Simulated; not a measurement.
The numbers below are computed, except where a source is named.
Neutral tennessine, configuration [Rn] 5f14 6d10 7s2 7p5 (a chosen configuration; the ground configuration is not known). Level of theory: scalar-relativistic Kohn-Sham, BP86, spin-polarised, spherical densities, point nucleus; open shells are filled with parallel spins first (spin-orbit coupling, left out, can overturn this in heavy ions) (a radial shooting solver on a logarithmic mesh with Libxc functionals).

Normalised radial functions P(r) = r R(r), r in bohr:

r,6d up,6d down,7p up
0.0018,0.0002,0.0002,0.0062
0.002458,0.0004,0.0004,0.0097
0.003386,0.0010,0.0010,0.0153
0.004662,0.0022,0.0022,0.0235
0.00637,0.0048,0.0048,0.0349
0.008772,0.0105,0.0105,0.0502
0.01208,0.0223,0.0223,0.0678
0.0165,0.0445,0.0447,0.0822
0.02273,0.0852,0.0854,0.0842
0.0313,0.1489,0.1493,0.0585
0.04276,0.2249,0.2254,-0.0015
0.05888,0.2767,0.2773,-0.0802
0.08109,0.2221,0.2226,-0.1136
0.1108,0.0066,0.0066,-0.0368
0.1526,-0.2862,-0.2869,0.1125
0.2101,-0.3416,-0.3424,0.1363
0.287,0.0334,0.0335,-0.0605
0.3953,0.4945,0.4956,-0.2157
0.5443,0.3571,0.3578,-0.0102
0.7496,-0.3765,-0.3775,0.2999
1.024,-0.9477,-0.9499,0.2225
1.41,-0.9273,-0.9284,-0.2276
1.942,-0.5401,-0.5377,-0.6106
2.653,-0.2072,-0.2041,-0.6628
3.654,-0.0480,-0.0468,-0.4629
5.032,-0.0060,-0.0059,-0.2162
6.874,-0.0004,-0.0004,-0.0656
9.467,0.0000,0.0000,-0.0114

6d up: eigenvalue -31.204 eV, 3 radial nodes at r = 0.112, 0.281, 0.645 bohr, <r> = 1.35 bohr, 90 % of the charge inside 1.97 bohr. 6d down: eigenvalue -31.093 eV, 3 radial nodes at r = 0.112, 0.281, 0.645 bohr, <r> = 1.35 bohr, 90 % of the charge inside 1.97 bohr. 7p up: eigenvalue -6.510 eV, 5 radial nodes at r = 0.0425, 0.120, 0.266, 0.549, 1.22 bohr, <r> = 2.85 bohr, 90 % of the charge inside 4.22 bohr.

The calculation behind this took 0.47 s (wall time) on one thread (processor not recorded).
